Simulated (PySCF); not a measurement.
**Computed vibrations of [Nd(CH3)3]−**

[Nd(CH3)3]− (singlet in the valence; each metal's 4f electrons, 4 of them, lie in its core potential, out of spins and levels). PySCF 2.14.0, RKS PBE0, Nd lcecp-0-SVP with ECP50, C def2-SVP, H def2-SVP; non-relativistic Hamiltonian with scalar-relativistic core potentials where named; density fitting; no spin-orbit coupling. Central differences of gradients.

```xyz
13

Nd    0.0000    0.0000    0.0007
C     2.7536   -0.0049   -0.0004
H     3.1921    0.2881   -0.9825
H     3.2159    0.7025    0.7254
H     3.2178   -0.9908    0.2287
C    -1.3726    2.3872   -0.0004
H    -1.8455    2.6204   -0.9825
H    -2.2163    2.4338    0.7254
H    -0.7509    3.2821    0.2287
C    -1.3811   -2.3822   -0.0004
H    -1.3466   -2.9085   -0.9825
H    -0.9996   -3.1363    0.7254
H    -2.4670   -2.2913    0.2287
```

Run from Python with OMP_NUM_THREADS=2. Where DIIS fails, smearing, a level shift and second-order steps follow.
It took 2.4 min on 2 threads of Intel(R) Xeon(R) Platinum 8488C (Sapphire Rapids), on a shared host.

What are the harmonic wavenumbers and infrared intensities?

Modes are labelled in C3; negative numbers are unstable modes, those under 60 cm⁻¹ near the noise; a finer grid moves soft modes by up to 10 cm⁻¹.
```tsv
cm⁻¹	km/mol	symmetry
-38	–	a
-38	–	e
-38	–	e
34	45.8	a
64	3.2	e
64	3.2	e
242	0.6	a
257	3.9	e
257	3.9	e
268	33.8	e
268	33.8	e
284	121.3	a
297	129.8	a
354	151.0	e
354	151.0	e
1061	0.4	e
1061	0.4	e
1063	0.0	a
1419	0.3	a
1421	1.4	e
1421	1.4	e
1422	1.1	e
1422	1.1	e
1422	9.6	a
2928	164.9	e
2928	164.9	e
2933	2.0	a
3005	0.9	e
3005	0.9	e
3006	323.2	a
3014	1.4	a
3015	156.6	e
3015	156.6	e
```

Is this a minimum?

Probably not: 3 unstable, though so soft as to be near the noise; the lowest moves the atoms so:
```
Nd   0.00  0.00  0.00
C    0.00  0.00 -0.01
H    0.00  0.33  0.09
H   -0.01 -0.24  0.23
H    0.01 -0.07 -0.33
C    0.00  0.00 -0.01
H   -0.28 -0.16  0.09
H    0.21  0.11  0.23
H    0.06  0.04 -0.33
C    0.00  0.00 -0.01
H    0.28 -0.17  0.09
H   -0.20  0.13  0.23
H   -0.07  0.03 -0.33
```

An lcecp potential fixes the number of 4f electrons, so in runs with it no electron can move into or out of that shell; real Nd(II) is rare or takes another configuration.
